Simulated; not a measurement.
These are the program with frozen-core CCSD(T)/cc-pVTZ // B3LYP-D3(BJ)/def2-TZVP values and carry that method's errors. The geometry is that of the parent before the electron was removed.

Input:
```yaml
crystal:
  periodic: [false, false, false]
  atoms:
    - { symbol: O, position_ang: [1.068226, -0.474022, -0.047632] }
    - { symbol: C, position_ang: [-0.094005, 0.104984, 0.010768] }
    - { symbol: B, position_ang: [-1.606443, 0.799129, 0.080587] }
    - { symbol: O, position_ang: [-1.132485, -0.625991, -0.066843] }
    - { symbol: H, position_ang: [1.764707, 0.1959, 0.023119] }
basis:
  gaussian: { orbitals: cc-pVTZ }
correlation:
  method: ccsd_t
total_charge: 1
magnetization:
  spin_polarized: true
  initial_magnetization: 1
```

Output:

```
WARN dft: RAYON_NUM_THREADS=2 ignored (pool sized by the plan → 2); use --threads N
Functional definition: HF
815 factors; integrals over basis functions are off by at most 1.2e-3 eV
mean field evaluation 1: about -5775.7959 eV, gradient 4.3e1 eV
mean field evaluation 2: about -5775.7991 eV, gradient 4.3e1 eV
mean field evaluation 4: about -5783.1702 eV, gradient 4.2e0 eV
mean field evaluation 8: about -5783.4668 eV, gradient 3.7e-1 eV
mean field evaluation 16: about -5783.4756 eV, gradient 1.8e-6 eV
mean field evaluation 32: about -5773.0603 eV, gradient 1.3e1 eV
mean field evaluation 64: about -5779.9015 eV, gradient 5.5e-4 eV
mean field evaluation 96: about -5778.0628 eV, gradient 1.1e-3 eV
mean field -5783.47563106 eV, -212.5388092610 hartree, gradient 1.8e-6 eV, S^2 0.756691; 0 other end points of the search recorded, 0 dependent functions left out
4 core orbitals not correlated
reference -5783.47563106 eV, -212.5388092610 hartree; 10, 9 occupied and 120, 121 virtual orbitals, 815 factors
second order -18.02879469 eV of doubles, -0.00000000 eV of singles
cycle   1  -17.51276061 eV  change    5.2e-1 eV  update   1.2e-1
cycle   2  -18.04183813 eV  change   -5.3e-1 eV  update   3.9e-2
cycle   3  -18.18762339 eV  change   -1.5e-1 eV  update   2.3e-2
cycle   4  -18.17096405 eV  change    1.7e-2 eV  update   7.4e-3
cycle   5  -18.16898679 eV  change    2.0e-3 eV  update   4.5e-3
cycle   6  -18.17205223 eV  change   -3.1e-3 eV  update   2.4e-3
cycle   7  -18.17230586 eV  change   -2.5e-4 eV  update   1.6e-3
cycle   8  -18.17276117 eV  change   -4.6e-4 eV  update   7.0e-4
cycle   9  -18.17296048 eV  change   -2.0e-4 eV  update   2.7e-4
cycle  10  -18.17283832 eV  change    1.2e-4 eV  update   1.1e-4
cycle  11  -18.17286804 eV  change   -3.0e-5 eV  update   5.0e-5
cycle  12  -18.17288658 eV  change   -1.9e-5 eV  update   2.2e-5
cycle  13  -18.17289186 eV  change   -5.3e-6 eV  update   9.4e-6
perturbative correction -0.88414468 eV, -0.0324917176 hartree
Total energy: -5802.53266760 eV, -213.2391424364 hartree
```

Cost: about 70 core-seconds (a rough figure).
